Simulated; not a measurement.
A nudged elastic band was laid between two geometries of CH$_{4}$F$_{2}$NSb (9 atoms, charge 0, multiplicity 1).

All numbers below come from an electronic-structure code, RKS PBE0-D4/def2-SVP.

* movable images: 9
* climbing image: yes
* spring: 5.0 eV/Å²
* optimiser: quadratic models (default)
* start path: through a guess of the saddle point
* force threshold: 0.05 eV/Å
* iteration limit: 50
* end points: relaxed

Image 0:

```xyz
9
Properties=species:S:1:pos:R:3
F 0.951 1.742 0.207
C 1.252 0.438 -0.143
N 0.239 -0.485 0.186
Sb -1.514 -0.504 -0.852
F -2.584 0.719 0.220
H 2.192 0.173 0.373
H 1.427 0.430 -1.234
H 0.171 -0.683 1.181
H -2.045 -1.877 0.045
```

Image 10:

```xyz
9
Properties=species:S:1:pos:R:3
F 1.444 1.509 0.841
C 1.239 0.516 -0.106
N 0.142 -0.309 0.187
Sb -1.768 0.208 -0.259
F -2.155 -1.271 -1.465
H 2.171 -0.073 -0.155
H 1.087 1.026 -1.074
H 0.304 -1.008 0.905
H -2.376 -0.644 1.111
```

(1) What changes between the two ends?

(2) Give the energies along the band, and the barrier.

(3) What is the geometry of the highest image?

(4) What are the harmonic wavenumbers there?

## Answers

(1) No bond is made or broken. The height of Sb4 over the plane of its neighbours goes from 1.00 to -1.01 Å.

(2) It converged. The highest image is number 5 of 0 to 10, 41.3 kcal/mol above the first end and 40.8 kcal/mol above the last; the last end lies 0.5 kcal/mol above the first. A vibrational analysis at the climbing image gives one clearly imaginary mode, 521i cm⁻¹: a first-order saddle point.

```
image  path coordinate (Å)  energy (kcal/mol)  height of Sb4 over the plane of its neighbours (Å)
    0                 0.00                0.0                                                1.00
    1                 0.73                0.9                                                0.99
    2                 1.46                3.5                                                0.98
    3                 2.18                7.1                                                0.97
    4                 2.91               22.5                                                0.74
    5                 3.64               41.3                                                0.02
    6                 4.29               23.9                                               -0.68
    7                 4.93                6.5                                               -0.99
    8                 5.58                2.8                                               -1.02
    9                 6.23                1.2                                               -1.02
   10                 6.88                0.5                                               -1.01
```

(3) 
```xyz
9
Properties=species:S:1:pos:R:3
F 1.112 1.336 1.127
C 0.965 0.588 -0.015
N 0.044 -0.476 0.204
Sb -1.851 -0.656 -0.402
F -1.396 1.111 -1.356
H 1.958 0.178 -0.271
H 0.570 1.225 -0.817
H 0.356 -1.201 0.846
H -1.669 -2.152 0.668
```

(4) 521i, 63, 145, 267, 313, 477, 482, 650, 721, 811, 1060, 1090, 1177, 1278, 1369, 1435, 1491, 1568, 3058, 3190, 3612 cm⁻¹.

The run took 7.8 min on 2 threads of Arm Neoverse V2 (shared host), peak memory 0.23 GiB.
